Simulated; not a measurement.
Exchange energies: the exact (Fock) value of the Kohn-Sham orbitals and density-functional approximations, as 100 (|E| - |E exact|)/|E exact|, negative where the magnitude is too small. Species: Be3+ 1s1; Pb2+ [Hg]. All-electron calculation, non-relativistic Kohn-Sham, exchange-only PBE, spin-polarised, spherical densities, point nucleus. Program: a radial shooting solver on a logarithmic mesh with Libxc functionals. Every spin shell is full or empty, so the densities are truly spherical. Functionals are evaluated on that one density, not self-consistently.

| functional | Be3+ | Pb2+ |
|---|---|---|
| exact (hartree) | -1.24351 | -358.586 |
| LDA | -14.18 | -3.76 |
| revPBE | -0.51 | -0.26 |
| PW86 | -0.23 | -0.40 |
| OPTX | -0.52 | +1.92 |
| WC | -3.94 | -0.62 |
| AM05 | -10.96 | -3.57 |
| G96 | -0.33 | +0.46 |
| EV93 | +3.85 | -0.52 |
| APBE | -0.44 | +0.24 |
| Tao-Mo | +0.08 | -0.83 |
| MVS | +0.07 | +0.07 |

Cost: of two timed runs behind this, the shorter took 0.05 s of wall time and the longer 0.25 s, on one thread (processor not recorded).
